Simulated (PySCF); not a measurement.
C2H9FOSi2, SMILES [Si@H](O)(C)[C@@H]([SiH3])F. Heavy atoms are numbered as in [CH3:1][Si@H:2]([OH:3])[C@H:4]([F:5])[SiH3:6]. Hydrogens are named by the atom that carries them.

Geometry optimised at r2SCAN-D4/def2-SVP. The structure was generated by enumeration; whether it is a known compound was not checked. The values are those of a single conformer.

The numbers are results of r2SCAN/def2-TZVP (PySCF), not measurements.

Atomic charges (e), one atom of each kind:

```json
[
 {"atom": "C1 (CH3)", "meta-Löwdin": "-0.63", "IAO": "-0.77"},
 {"atom": "Si2 (SiH)", "meta-Löwdin": "1.02", "IAO": "1.18"},
 {"atom": "O3 (OH)", "meta-Löwdin": "-0.75", "IAO": "-0.80"},
 {"atom": "C4 (CH)", "meta-Löwdin": "-0.27", "IAO": "-0.39"},
 {"atom": "F5", "meta-Löwdin": "-0.33", "IAO": "-0.33"},
 {"atom": "Si6 (SiH3)", "meta-Löwdin": "0.47", "IAO": "0.61"},
 {"atom": "H on C1", "meta-Löwdin": "0.13", "IAO": "0.16"},
 {"atom": "H on Si2", "meta-Löwdin": "-0.14", "IAO": "-0.18"},
 {"atom": "H on O3", "meta-Löwdin": "0.35", "IAO": "0.37"},
 {"atom": "H on C4", "meta-Löwdin": "0.13", "IAO": "0.16"},
 {"atom": "H on Si6", "meta-Löwdin": "-0.09", "IAO": "-0.12"}
]
```

Give the Mayer and Wiberg (Löwdin basis) orders of the bonds. (An estimate is asked for; the answer gives what the named calculation found.)


```
bond    Mayer  Wiberg
------  -----  ------
C1–Si2   0.99    1.21
Si2–O3   1.18    1.64
Si2–C4   0.94    1.06
C4–F5    0.89    1.54
C4–Si6   0.98    1.15
```
